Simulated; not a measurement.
A rate constant, worked out

An elementary step of GaH$_{5}$O$_{3}$, closed shell (GaH₃O₂ ([OH][GaH][OH]) + H₂O → GaH₃O₃ ([OH][Ga]([OH])[OH]) + H₂; Ga–H, H–O broken or loosened, Ga–O, H–H formed or tightened). The start structure is the complex of the reactants, bound by 0.63 eV, and the electronic barrier above it is 1.412 eV by CCSD(T) at an estimated basis limit (MP2 extrapolated from triple and quadruple zeta, plus CCSD(T) − MP2 in triple zeta). Basis: def2-TZVPP and def2-QZVPP; cores frozen in the correlated methods. Filled d shells of the heavier atoms are correlated. The def2 sets are not built for correlating such inner shells, so the correlated values are less sure here. Extrapolation: Hartree–Fock as exp(−7.88 √X), correlation as X^−2.97. Harmonic wavenumbers at PBE0-D4/def2-TZVP, in cm⁻¹:

Start: 134, 174, 184, 246, 263, 291, 385, 516, 563, 626, 650, 682, 754, 823, 836, 1614, 2005, 3606, 3880, 3906, 3920.

Saddle: 1259i, 129, 168, 215, 235, 271, 331, 551, 574, 679, 729, 756, 842, 856, 898, 1354, 1749, 1824, 3849, 3907, 3910.

Task: Work out the transition-state-theory rate constant at 600 K from these numbers alone (harmonic vibrations; rotation, path degeneracy and anharmonicity left out), and the Wigner tunnelling factor. Use 1 cm⁻¹ = 1.2398 × 10⁻⁴ eV and k_B = 8.617 × 10⁻⁵ eV/K.

Result: Zero-point energies, half the sums: start 26058/2 cm⁻¹ = 1.6154 eV; saddle, real modes only, 23827/2 cm⁻¹ = 1.4771 eV.
Barrier with zero-point energy: 1.412 + 1.4771 − 1.6154 = 1.2737 eV.
k_BT = 0.05170 eV, so the barrier is 24.63 k_BT.
Vibrational partition functions from the zero-point level, ln q = −Σ ln(1 − exp(−hν/k_BT)): start 8.012, saddle 7.180.
k = (k_BT/h) exp(ln q‡ − ln q) exp(−E0/k_BT), with log₁₀(k_BT/h in s⁻¹) = 13.10: log₁₀ k = 13.10 + (-0.832 − 24.63)/2.3026 = 2.04, so k ≈ 1 × 10^(2) s⁻¹.
Wigner factor: 1 + (hν‡/k_BT)²/24 = 1 + (3.02)²/24 = 1.38. A change of 1 kcal/mol (0.043 eV) in the barrier would change k by a factor of 2.3 at this temperature.

T1 diagnostic: at most 0.015.

The step is the kind of ligand exchange by which a precursor binds to a hydroxyl group, or is hydrolysed, in atomic layer deposition of oxides.

Labels in which every atom is bracketed show which atoms are joined, not bond orders.

For scale, one of the runs: CCSD(T)/def2-TZVPP, 211 basis functions, launched by `dft run in.yaml --threads 4 --pin off --events-out ev --progress --plain --max-ram 9574MiB`. Time: 2.4 min of wall clock on 4 CPU threads of an Intel Xeon; the host was shared. Peak host memory: 3.2 GiB.
